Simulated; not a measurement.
A geometry optimisation was started from the structure below. Ru(O)4 (intended: SMILES [O]=[Ru](=[O])(=[O])=[O]), bond Ru1-O4 stretched by 0.9 A.

```xyz
5

Ru     0.1029     0.1114     0.0973
O      1.2303     0.7577    -0.8426
O      0.8019    -0.7059     1.2871
O     -1.3231    -1.4381    -1.2569
O     -0.8121     1.2749     0.7153
```
Charge 0, spin multiplicity 1.

Q: Describe the outcome of relaxing it with PBE0/def2-TZVP with def2 ECPs, restricted.

A: After 7 energy evaluations the energy has fallen by 498.5 kJ/mol and the intended bonds are there. The end point (Td): minimum.

Final geometry:
Distances (Å): Ru1–O2 1.663, Ru1–O3 1.663, Ru1–O4 1.663, Ru1–O5 1.663; angles (°): O2–Ru1–O3 109.5, O2–Ru1–O4 109.5, O2–Ru1–O5 109.5, O3–Ru1–O4 109.5, O3–Ru1–O5 109.5, O4–Ru1–O5 109.5.

Bonds are judged by distance (1.2 times the sum of covalent radii, 1.32 for bridging hydrogen, 1.5 where pieces are held stiffly; atoms across a flat four-ring of two O, N, S or halogen bridges, and doubly bridged s-block atoms, are not joined).

The first relaxation and Hessian took about 2.4 core-minutes (a rough figure).
